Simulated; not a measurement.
Input file:

```yaml
crystal:
  periodic: [false, false, false]
  atoms:
    - { symbol: Si, position_ang: [-1.261986, 0.883775, -0.69919] }
    - { symbol: H, position_ang: [-0.983219, -0.51478, -0.915266] }
    - { symbol: F, position_ang: [-2.705607, 1.238622, -1.341517] }
    - { symbol: F, position_ang: [-1.4004, 1.145232, 0.901797] }
    - { symbol: H, position_ang: [-0.271409, 1.833822, -1.24909] }
    - { symbol: H, position_ang: [1.456718, -1.171933, 1.120266] }
    - { symbol: "N", position_ang: [1.226391, -0.22398, 0.81714] }
    - { symbol: H, position_ang: [0.655832, -1.394441, -0.415308] }
    - { symbol: F, position_ang: [0.572113, -2.304492, -0.533754] }
    - { symbol: H, position_ang: [2.091805, 0.317489, 0.788948] }
    - { symbol: H, position_ang: [0.619761, 0.190686, 1.525872] }
basis:
  gaussian: { orbitals: def2-SVP }
hamiltonian:
  xc: b3lyp
  dispersion: d4
relax:
  f_tol: 0.03
  max_steps: 50
```

Run as:

```bash
$ dft run input.yaml --threads 2 --pin off --max-ram 3072MiB --backend cpu --events-out ev --progress --plain --runs-dir out
```

Hardware: 2 threads of Arm Neoverse V2, with other jobs on the host.

**Question.** Roughly how long does this run take, and how much memory?

**Answer.** 30 s, with a peak of 0.22 GiB, for 14 ionic steps.
